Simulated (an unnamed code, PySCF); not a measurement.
C2H7BrGeO (SMILES [CH3][Ge]([CH3])([OH])[Br]), singlet, at a GFN2-xTB geometry, with bond 8-1 at 1.8 times its length. Base run: CASSCF(4,4)/STO-3G in PySCF.

Here is a job for PySCF.
```python
from pyscf import gto, scf, mcscf
import numpy

mol = gto.M(
    atom='''
C     1.69086601   -0.05121762   -1.56686850
Ge    0.00865201    0.36571352   -0.57668089
C    -1.71993330    0.08198224   -1.53356981
O     0.07877682    1.99575383    0.08582386
Br   -0.02061395   -0.86548265    1.35056724
H     1.73765063    0.52013916   -2.48921838
H     2.55234330    0.20136159   -0.95357139
H     1.77121659   -1.95331945   -2.00478816
H    -2.54697198    0.40050202   -0.90378819
H    -1.73999321    0.65594945   -2.45526710
H    -1.85157232   -0.96785692   -1.77513755
H     0.10185139    2.73628737   -0.51288614
''',
    basis='sto-3g',
    verbose=4,
)

mf = scf.RHF(mol)
mf.kernel()
mc = mcscf.CASSCF(mf, 4, 4)
mc.fix_spin_(ss=0.0)
mc.kernel()
occ = numpy.linalg.eigvalsh(mc.fcisolver.make_rdm1(mc.ci, mc.ncas, mc.nelecas))[::-1]
ss = mc.fcisolver.spin_square(mc.ci, mc.ncas, mc.nelecas)[0]
print('natural occupations', occ.round(4), ' <S^2>', round(ss, 4))
```

Programs used: unnamed code, PySCF; a row that names a program was run with it.

Variants of this job, named by their change:

| change | ΔE vs base (kcal/mol) | natural occupations | <S^2> of the state |
|---|---|---|---|
| base | 0.000 | 1.98 1.72 0.28 0.02 | 0.00 |
| code = unnamed; correction = SC-NEVPT2, all electrons | -102.4 | - | - |
| active space = 6 electrons, 4 orbitals | 4.73 | 2.00 2.00 1.73 0.27 | 0.00 |
| active space = 2 electrons, 2 orbitals | 4.90 | 1.72 0.28 | 0.00 |
| active space = 4 electrons, 3 orbitals | 4.90 | 2.00 1.72 0.28 | 0.00 |
| conv_tol = 1e-5 | 0.000 | 1.98 1.72 0.28 0.02 | 0.00 |
| code = unnamed | -5.64 | - | - |
| correction = SC-NEVPT2 | -101.9 | 1.98 1.72 0.28 0.02 | 0.00 |
| state_average = 2 states | (withheld) | - | - |
| active space = 8 electrons, 8 orbitals | (withheld) | (withheld) | 0.00 |
| start = MP2 natural orbitals | -5.66 | 1.97 1.73 0.27 0.03 | 0.00 |

What belongs in the gaps?


- state_average = 2 states, ΔE vs base (kcal/mol): -1.77
- active space = 8 electrons, 8 orbitals, ΔE vs base (kcal/mol): -32.19
- active space = 8 electrons, 8 orbitals, natural occupations: 1.98 1.98 1.97 1.73 0.27 0.03 0.02 0.02

Active orbitals are taken around the Fermi level unless the row says otherwise; CASSCF can end in different local minima, and two programs can end on different orbitals. State-averaged rows give the lowest state.
